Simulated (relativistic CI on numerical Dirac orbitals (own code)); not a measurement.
# Radial parameters of Og106+

Computed by Dirac-Coulomb-Breit CI, orbitals from a KLI potential per configuration, a model potential for QED, unscaled Slater integrals (own radial code, finite nucleus).

Slater integrals F^k, G^k are unscaled and averaged over j, outside the closed core [Ne]; ζ comes from projecting the Hamiltonian with its Breit term on Σ l·s of the shell.

- 3s 3p: G^1(3s,3p) = 1.2317e+06, ζ(3p) = 2.2417e+07 cm⁻¹; <r>(3s) = 0.09139, <r^2>(3s) = 0.009725, <r>(3p) = 0.09754, <r^2>(3p) = 0.01128 (bohr units).
- 3p2: F^2(3p,3p) = 939820, ζ(3p) = 2.2425e+07 cm⁻¹; <r>(3p) = 0.09757, <r^2>(3p) = 0.01129 (bohr units).
- 3s 3d: G^2(3s,3d) = 908080, ζ(3d) = 2.2654e+06 cm⁻¹; <r>(3s) = 0.09139, <r^2>(3s) = 0.009724, <r>(3d) = 0.09126, <r^2>(3d) = 0.009626 (bohr units).

Averages of the first 10 configurations, taken without configuration mixing, which lowers the lowest level and can move excited configurations by several eV; other configurations of the list can lie among them:

```csv
Configuration,Parity,States,Average energy above the lowest level (eV)
3s2,even,1,6.2
3s 3p,odd,12,3061.3
3p2,even,15,6161.4
3s 3d,even,20,5239.2
3d2,even,45,10496.2
3p 3d,odd,60,8320.6
3p 4s,odd,12,14143.3
3s 4s,even,4,11049.8
3d 4s,even,20,16303.3
3s 4p,odd,12,12297.4
```

Run time: the run behind this took 0.82 s on one thread (processor not recorded).
